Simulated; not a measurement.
Cm V, 92 electrons, occupied as [Rn] 5f6. Calculated with a radial shooting solver on a logarithmic mesh with Libxc functionals: Dirac Kohn-Sham, LDA (Slater exchange, Perdew-Zunger correlation), spin-unpolarised, spherical densities, point nucleus; open shells are shared between the two j in proportion to 2j + 1.

Unscreened Slater integrals over Kohn-Sham orbitals (eV). Large and small components are both included. Empty in this configuration: 6d3/2.

integral,value
"F0(5f7/2,5f7/2)",21.239
"F2(5f7/2,5f7/2)",10.623
"F4(5f7/2,5f7/2)",6.9501
"F6(5f7/2,5f7/2)",5.1062
"F0(5f7/2,5f5/2)",21.474
"F2(5f7/2,5f5/2)",10.741
"F4(5f7/2,5f5/2)",7.0294
"G2(5f7/2,5f5/2)",10.726
"G4(5f7/2,5f5/2)",7.0215
"G6(5f7/2,5f5/2)",5.1600
"F0(5f7/2,6p3/2)",16.681
"F2(5f7/2,6p3/2)",7.3403
"G2(5f7/2,6p3/2)",4.6071
"G4(5f7/2,6p3/2)",3.4594
"F0(5f7/2,6p1/2)",18.352
"G4(5f7/2,6p1/2)",4.6395
"F0(5f7/2,6d3/2)",13.648
"F2(5f7/2,6d3/2)",4.9358
"G3(5f7/2,6d3/2)",2.1734
"G5(5f7/2,6d3/2)",1.6644
"F0(5f5/2,5f5/2)",21.718
"F2(5f5/2,5f5/2)",10.870
"F4(5f5/2,5f5/2)",7.1179
"F0(5f5/2,6p3/2)",16.778
"F2(5f5/2,6p3/2)",7.2750
"G2(5f5/2,6p3/2)",4.4296
"G4(5f5/2,6p3/2)",3.3470
"F0(5f5/2,6p1/2)",18.485
"G2(5f5/2,6p1/2)",6.1974
"F0(5f5/2,6d3/2)",13.699
"F2(5f5/2,6d3/2)",4.8517
"G1(5f5/2,6d3/2)",2.6175
"G3(5f5/2,6d3/2)",2.0667
"F0(6p3/2,6p3/2)",14.706
"F2(6p3/2,6p3/2)",8.0963
"F0(6p3/2,6p1/2)",15.615
"G2(6p3/2,6p1/2)",7.9994
"F0(6p3/2,6d3/2)",12.641
"F2(6p3/2,6d3/2)",6.5113
"G1(6p3/2,6d3/2)",7.6658
"G3(6p3/2,6d3/2)",4.8455
"F0(6p1/2,6p1/2)",16.817
"F0(6p1/2,6d3/2)",13.122
"G1(6p1/2,6d3/2)",6.1252
"F0(6d3/2,6d3/2)",11.369
"F2(6d3/2,6d3/2)",6.2090

Run time: the run behind this took 0.21 s on one thread (processor not recorded).
